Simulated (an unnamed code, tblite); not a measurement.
Species of one formula, C9H5BrMnO4P (singlet), each relaxed with PBE-D4/def2-SVP in the unnamed code.

The xTB rows come from tblite. Single mean-field runs in def2-TZVP are fitted with def2-universal-jkfit.

Run but left out: HF/STO-3G (A: restricted singlet, unstable in another Hartree–Fock run and untested here); HF/def2-SVP, HF/def2-TZVP, MP2/def2-SVP, MP2/def2-TZVP, CCSD/def2-SVP, CCSD(T)/def2-SVP (A: restricted singlet, unstable towards broken spin symmetry).

A: The restricted singlet is unstable towards broken spin symmetry in Hartree–Fock (as tested in another run); at PBE-D4/def2-SVP, PBE-D4/def2-TZVP, r2SCAN-D4/def2-TZVP, B97M-V/def2-TZVP and others this wasn't settled. B: The restricted singlet is unstable towards broken spin symmetry in Hartree–Fock (as tested in another run); at PBE-D4/def2-SVP, PBE-D4/def2-TZVP, r2SCAN-D4/def2-TZVP, B97M-V/def2-TZVP and others this wasn't settled.

Other spin states weren't relaxed.

A:

Cartesian coordinates in Å:
```
Br 1.7273 3.2739 2.6094
C -1.6656 -0.8218 -0.0505
C -2.0822 -1.8367 -0.9202
C -1.2691 -2.4032 -1.9171
C 0.0585 -1.9969 -2.1369
C 0.7057 -0.9979 -1.4001
C 1.4750 0.2994 2.4140
C 0.1805 2.8367 0.0868
C 2.3650 1.4335 0.2509
C -0.7756 1.5775 2.1507
Mn 0.7653 1.4500 1.1564
O 1.9266 -0.4039 3.2112
O -0.1772 3.7178 -0.5689
O 3.3718 1.4210 -0.3197
O -1.7469 1.6569 2.7750
P -0.0716 -0.1368 -0.1086
H -2.3652 -0.4274 0.7029
H -3.1144 -2.2100 -0.8150
H -1.6888 -3.1983 -2.5508
H 0.6298 -2.4941 -2.9384
H 1.7510 -0.7398 -1.6312
```

B:

```
atom   x (Å)   y (Å)   z (Å)
 Br1   0.519   2.986  -1.147
  C2   2.567  -0.666  -0.118
  C3  -0.524  -1.621   0.742
  C4  -1.800  -2.089   1.081
  C5  -2.981  -1.347   0.901
  C6  -2.995  -0.049   0.358
  C7  -1.850   0.642  -0.056
  C8   3.277   1.678  -1.066
  C9   1.862   1.607   1.133
 C10   1.376   0.371  -2.297
Mn11   1.742   0.854  -0.551
 O12   3.094  -1.665   0.171
 O13   4.255   2.201  -1.393
 O14   1.929   2.098   2.176
 O15   1.139   0.092  -3.393
 P16  -0.267  -0.049   0.060
 H17   0.357  -2.261   0.910
 H18  -1.880  -3.101   1.514
 H19  -3.938  -1.802   1.196
 H20  -3.967   0.461   0.251
 H21  -1.912   1.659  -0.473
```

**Question.** Estimate their order by electronic energy at PBE0-D4/def2-TZVP, counted from the lowest.

**Answer.** B (0.0) < A (5.9), in kcal/mol.

**Question.** Do the other levels pick the same lowest one?

**Answer.** All that were run do. Energies above each level's lowest (kcal/mol):

| level | A | B |
| --- | --- | --- |
| GFN1-xTB | 5.3 | 0.0 |
| GFN2-xTB | 6.6 | 0.0 |
| PBE-D4/def2-SVP | 7.2 | 0.0 |
| PBE-D4/def2-TZVP | 6.2 | 0.0 |
| r2SCAN-D4/def2-TZVP | 6.1 | 0.0 |
| B97M-V/def2-TZVP | 5.8 | 0.0 |
| PBE0-D4/def2-SVP | 7.0 | 0.0 |
| PBE0-D4/def2-TZVP | 5.9 | 0.0 |
Point groups (tolerance 0.1 Å): A C2, B not assigned. A and B have the same bonds, so they are conformers or stereoisomers.

Wall-clock times with 21 atoms in the input: PBE0-D4/def2-TZVP single point in the unnamed code (2 runs), 2.8 to 2.9 s each on one NVIDIA H100 GPU, with 2 threads; PBE0-D4/def2-SVP single point in the unnamed code (2 runs), 2.7 to 3.1 s each on one NVIDIA H100 GPU, with 2 threads; PBE-D4/def2-SVP single point in the unnamed code (2 runs), 2.2 to 3.8 s each on one NVIDIA H100 GPU, with 2 threads; r2SCAN-D4/def2-TZVP single point in the unnamed code (2 runs), 3.4 to 3.5 s each on one NVIDIA H100 GPU, with 2 threads; PBE-D4/def2-TZVP single point in the unnamed code (2 runs), 3.4 to 3.7 s each on one NVIDIA H100 GPU, with 2 threads; B97M-V/def2-TZVP single point in the unnamed code (2 runs), 4.2 to 7.5 s each on one NVIDIA H100 GPU, with 2 threads. They ran on 2 threads of AMD EPYC 7R13, plus one NVIDIA H100 GPU. The hosts and some GPUs were shared, and the unnamed code was a development build.
